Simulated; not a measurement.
C$_{4}$H$_{13}$N$_{2}$Si, charge -1, singlet, at a GFN2-xTB geometry (a state made from the parent by changing its charge) (a gas-phase anion, which may not be bound at this level); MP2/aug-pcseg-1.

Input for the program:
Input:
```yaml
crystal:
  periodic: [false, false, false]
  atoms:
    - {symbol: C, position_ang: [-1.42356733, -0.50317195, -1.29333983]}
    - {symbol: C, position_ang: [-1.12009437, 0.24583731, 0.00573054]}
    - {symbol: C, position_ang: [-2.00597046, 1.51071663, 0.06140019]}
    - {symbol: C, position_ang: [-1.49765763, -0.65911200, 1.20153993]}
    - {symbol: N, position_ang: [0.25715410, 0.63380709, 0.02608513]}
    - {symbol: Si, position_ang: [1.62594158, -0.47994618, -0.27390115]}
    - {symbol: N, position_ang: [2.98803168, -0.22722780, 0.61603874]}
    - {symbol: H, position_ang: [-1.11288866, 0.10092950, -2.14187383]}
    - {symbol: H, position_ang: [-0.86667504, -1.43359474, -1.31608507]}
    - {symbol: H, position_ang: [-2.49031493, -0.71959030, -1.37558209]}
    - {symbol: H, position_ang: [-3.06485734, 1.25247131, 0.01521644]}
    - {symbol: H, position_ang: [-1.82223855, 2.05877230, 0.98532186]}
    - {symbol: H, position_ang: [-1.76479578, 2.16401320, -0.77502223]}
    - {symbol: H, position_ang: [-0.85044690, -1.53171978, 1.19730539]}
    - {symbol: H, position_ang: [-2.53952171, -0.97984225, 1.14812309]}
    - {symbol: H, position_ang: [-1.34115021, -0.12512472, 2.13871469]}
    - {symbol: H, position_ang: [0.44313845, 1.17268128, 0.86237928]}
    - {symbol: H, position_ang: [1.16617913, -1.87455213, 0.05335027]}
    - {symbol: H, position_ang: [1.59337074, -0.44360310, -1.78593726]}
    - {symbol: H, position_ang: [3.45445700, 0.66673101, 0.48185317]}
basis:
  gaussian:
    orbitals: aug-pcseg-1.json
total_charge: -1
magnetization: {spin_polarized: false}
correlation: {method: mp2}
```
The basis file holds aug-pcseg-1 in the JSON format of the Basis Set Exchange.

What the program printed (banner, timings and long lists left out):

```
Functional definition: HF
2796 factors; integrals over basis functions are off by at most 1.3e-3 eV
mean field evaluation 1: about -15143.8758 eV, gradient 5.3e1 eV
mean field evaluation 2: about -15143.8914 eV, gradient 5.3e1 eV
mean field evaluation 4: about -15151.2905 eV, gradient 7.5e0 eV
mean field evaluation 8: about -15151.4588 eV, gradient 1.5e-1 eV
mean field -15151.45890297 eV, -556.8058446564 hartree, gradient 2.3e-6 eV, S^2 0.000000; 0 other end points of the search recorded, 0 dependent functions left out
11 core orbitals not correlated
reference -15151.45890297 eV, -556.8058446564 hartree; 22, 22 occupied and 249, 249 virtual orbitals, 2796 factors
second order -29.76917238 eV of doubles, -0.00000000 eV of singles
Total energy: -15181.22807534 eV, -557.8998415629 hartree
```
